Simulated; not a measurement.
Results of a calculation; reference values are marked as such.
Fl I, configuration [Rn] 5f14 6d10 7s2 7p1 6f1 (a chosen configuration; the ground configuration is not known).

Code: a radial shooting solver on a logarithmic mesh with Libxc functionals. Model: scalar-relativistic Kohn-Sham, RPBE, spin-polarised, spherical densities, finite nucleus; open shells are filled with parallel spins first (spin-orbit coupling, left out, can overturn this in heavy ions); Fermi nuclear charge, rms radius 6.1 fm (estimated from 0.836 A^(1/3) + 0.57 fm).

Energy parts (eV):
| part | energy |
|---|---|
| total | -1339672.06 |
| kinetic | 1802285.95 |
| electron-nucleus | -3595687.34 |
| Hartree | 472988.47 |
| exchange-correlation | -19259.14 |

Orbitals (lengths in bohr, moments of r in powers of bohr; r(max) is where P^2 peaks; r(90%) holds 90 % of the orbital's charge):
| orbital | occ. | eigenvalue (eV) | r(max) | <1/r> | <r> | r(90%) |
|---|---|---|---|---|---|---|
| 1s up | 1 | -201838.7 | 0.005007 | 196.3 | 0.009468 | 0.0181 |
| 1s down | 1 | -201838.7 | 0.005007 | 196.3 | 0.009468 | 0.0181 |
| 2s up | 1 | -41469.50 | 0.03307 | 46.34 | 0.03979 | 0.0631 |
| 2s down | 1 | -41469.50 | 0.03307 | 46.34 | 0.03979 | 0.0631 |
| 2p up | 3 | -30737.03 | 0.03107 | 32.17 | 0.04059 | 0.0669 |
| 2p down | 3 | -30737.03 | 0.03107 | 32.17 | 0.04059 | 0.0669 |
| 3s up | 1 | -11169.18 | 0.09615 | 16.41 | 0.1042 | 0.154 |
| 3s down | 1 | -11169.18 | 0.09615 | 16.41 | 0.1042 | 0.154 |
| 3p up | 3 | -8313.800 | 0.1054 | 12.60 | 0.1145 | 0.172 |
| 3p down | 3 | -8313.796 | 0.1054 | 12.60 | 0.1145 | 0.172 |
| 3d up | 5 | -6645.546 | 0.08758 | 11.29 | 0.1059 | 0.164 |
| 3d down | 5 | -6645.543 | 0.08758 | 11.29 | 0.1059 | 0.164 |
| 4s up | 1 | -3224.435 | 0.2134 | 7.157 | 0.2221 | 0.318 |
| 4s down | 1 | -3224.430 | 0.2134 | 7.157 | 0.2221 | 0.318 |
| 4p up | 3 | -2301.450 | 0.2406 | 5.741 | 0.2510 | 0.361 |
| 4p down | 3 | -2301.445 | 0.2406 | 5.741 | 0.2510 | 0.361 |
| 4d up | 5 | -1667.264 | 0.2436 | 5.123 | 0.2595 | 0.381 |
| 4d down | 5 | -1667.259 | 0.2436 | 5.123 | 0.2595 | 0.381 |
| 4f up | 7 | -1087.556 | 0.2049 | 4.755 | 0.2458 | 0.373 |
| 4f down | 7 | -1087.551 | 0.2049 | 4.755 | 0.2458 | 0.373 |
| 5s up | 1 | -856.2778 | 0.4243 | 3.396 | 0.4371 | 0.614 |
| 5s down | 1 | -856.2691 | 0.4243 | 3.396 | 0.4371 | 0.614 |
| 5p up | 3 | -547.9436 | 0.4889 | 2.749 | 0.5083 | 0.718 |
| 5p down | 3 | -547.9359 | 0.4889 | 2.749 | 0.5083 | 0.718 |
| 5d up | 5 | -315.4373 | 0.5370 | 2.352 | 0.5719 | 0.822 |
| 5d down | 5 | -315.4266 | 0.5370 | 2.352 | 0.5718 | 0.822 |
| 6s up | 1 | -167.6828 | 0.8345 | 1.561 | 0.8828 | 1.24 |
| 6s down | 1 | -167.6593 | 0.8345 | 1.561 | 0.8829 | 1.24 |
| 5f up | 7 | -103.7975 | 0.5881 | 1.925 | 0.6724 | 1.01 |
| 5f down | 7 | -103.7825 | 0.5881 | 1.925 | 0.6724 | 1.01 |
| 6p up | 3 | -82.8575 | 1.016 | 1.195 | 1.106 | 1.57 |
| 6p down | 3 | -82.8450 | 1.016 | 1.195 | 1.106 | 1.57 |
| 6d up | 5 | -22.5448 | 1.295 | 0.8395 | 1.540 | 2.29 |
| 6d down | 5 | -22.3951 | 1.293 | 0.8441 | 1.531 | 2.27 |
| 7s up | 1 | -20.7592 | 1.880 | 0.5986 | 2.136 | 3.08 |
| 7s down | 1 | -20.2668 | 1.869 | 0.6037 | 2.124 | 3.06 |
| 7p up | 1 | -7.5689 | 2.698 | 0.3868 | 3.224 | 4.78 |
| 6f up | 1 | -0.4843 | 15.84 | 0.06825 | 16.17 | 22.4 |

The highest occupied level is 6f up at -0.484 eV. Spin moment in Bohr magnetons: 2. The electron density at the nucleus is 4.893e+07 e/bohr^3 (large components only).

Empty levels of this run are not shown, since the potential may be unsettled where no density lies.

Cost: the calculation behind this needed 0.71 s of wall time on one thread (processor not recorded).
